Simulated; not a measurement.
Cu(CNMe)(OH) (C2H4CuNO). The state is a singlet with charge 0. Geometry PBE0-D4/def2-SVP, basis def2-TZVP.

Cartesian coordinates in Å:
```
Cu 1.897 0.842 0.613
C 0.312 0.197 0.040
N -0.714 -0.232 -0.318
C -1.947 -0.746 -0.752
H -2.265 -0.233 -1.672
H -2.712 -0.595 0.023
H -1.856 -1.823 -0.958
O 3.455 1.520 1.131
H 3.830 1.069 1.893
```

```tsv
run	HOMO (eV)	LUMO (eV)
A	-8.48	1.21
B	-7.53	0.21
C	-7.45	0.13
D	-8.51	1.32
E	-4.80	-1.77
F	-6.10	-0.87
```

Task: The runs used BHLYP, CAM-B3LYP, PBE, PBE0, ωB97M-V, ωB97X-V. Estimate which is which.

Result: A ωB97M-V (range-separated); B CAM-B3LYP (range-separated); C BHLYP (50 % exact exchange); D ωB97X-V (range-separated); E PBE (0 % exact exchange); F PBE0 (25 % exact exchange). Exact exchange lowers occupied and raises empty levels; among semilocal functionals meta-GGAs tend to open the gap a little, and such runs are hard to tell apart. The gap grows from 3.03 eV (PBE) to 9.83 eV (ωB97X-V).

Timing: 6 timed runs behind this (inputs of 9 atoms) took 1.9 to 8 s of wall time each (median 3.4 s), on 4 threads of Arm Neoverse V1. The hosts were shared, and the program was a development build.
